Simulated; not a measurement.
Two members of one family (Series BeMeX), computed with an electronic-structure code in the gas phase. The two geometries come from different levels. Binding counts from free atoms in the multiplicity of their measured ground term, without zero-point energy. The structures are stationary points that may keep the symmetry of their start.

First: BeMe(NMe2) (singlet, charge 0, PBE-D4/def2-SVP geometry).

Cartesian coordinates in Å:
```
Be 0.7995 0.2567 0.4675
C 2.2044 0.7212 1.2695
H 2.3493 0.2009 2.2412
H 2.2170 1.8122 1.4868
H 3.1152 0.5214 0.6618
N -0.4662 -0.1556 -0.2642
C -1.7456 0.5045 -0.0858
C -0.5231 -1.2507 -1.2141
H -2.1329 0.9367 -1.0411
H -1.6687 1.3363 0.6449
H -2.5318 -0.1953 0.2910
H 0.4712 -1.7328 -1.3291
H -1.2429 -2.0453 -0.8986
H -0.8455 -0.9102 -2.2297
```

```tsv
level	HOMO (eV)	LUMO (eV)	gap (eV)	binding per atom (eV)
PBE-D4/def2-SVP	-4.86	-0.24	4.63	3.94
PBE-D4/def2-TZVP	-4.92	-0.53	4.38	3.91
revPBE-D4/def2-TZVP	-4.86	-0.52	4.34	3.82
B3LYP-D4/6-31G	-5.66	0.78	6.45	3.80
PBE0-D4/def2-SVP	-6.13	0.59	6.72	3.89
```

Second: BeMe(C6F5) (singlet, charge 0, r2SCAN-D4/def2-SVP geometry).

```xyz
16

Be    1.4447   -1.0201    0.4591
C     2.7674   -1.9311    0.8984
H     3.4980   -2.0368    0.0756
H     2.4929   -2.9577    1.2036
H     3.3207   -1.4917    1.7495
C     0.1035   -0.0835    0.0229
C     0.1664    0.8720   -0.9933
F     1.3162    1.0565   -1.6584
C    -0.9220    1.6654   -1.3618
F    -0.8258    2.5666   -2.3334
C    -2.1339    1.4972   -0.6848
F    -3.1811    2.2386   -1.0160
C    -2.2471    0.5512    0.3397
F    -3.4048    0.4013    0.9754
C    -1.1291   -0.2152    0.6679
F    -1.2659   -1.1127    1.6556
```

Q: Estimate the same table for the second.

A: 
```tsv
level	HOMO (eV)	LUMO (eV)	gap (eV)	binding per atom (eV)
PBE-D4/def2-SVP	-6.11	-2.22	3.89	5.13
PBE-D4/def2-TZVP	-6.26	-2.33	3.93	5.02
revPBE-D4/def2-TZVP	-6.16	-2.21	3.95	4.84
B3LYP-D4/6-31G	-7.30	-1.69	5.61	4.55
PBE0-D4/def2-SVP	-7.47	-1.60	5.88	4.94
```

Time and hardware: 19 timed runs behind this (inputs of 14 to 16 atoms) took 2.1 to 76 s of wall time each (median 11 s), on 2 to 6 threads of AMD EPYC or Arm Neoverse N1. Of these: PBE-D4/def2-SVP single point (2 runs, 14 to 16 atoms), 2.6 to 5.5 s each on 2 to 6 threads; PBE0-D4/def2-SVP single point (2 runs, 14 to 16 atoms), 3.1 to 10 s each on 2 to 6 threads; PBE0-D4/def2-TZVP single point (2 runs, 14 to 16 atoms), 6 to 39 s each on 2 to 6 threads; r2SCAN-D4/def2-SVP relaxation (16 atoms), 31 s on 6 threads. Each time covers all that its run computed. The hosts were shared with other jobs. The program was a development build.
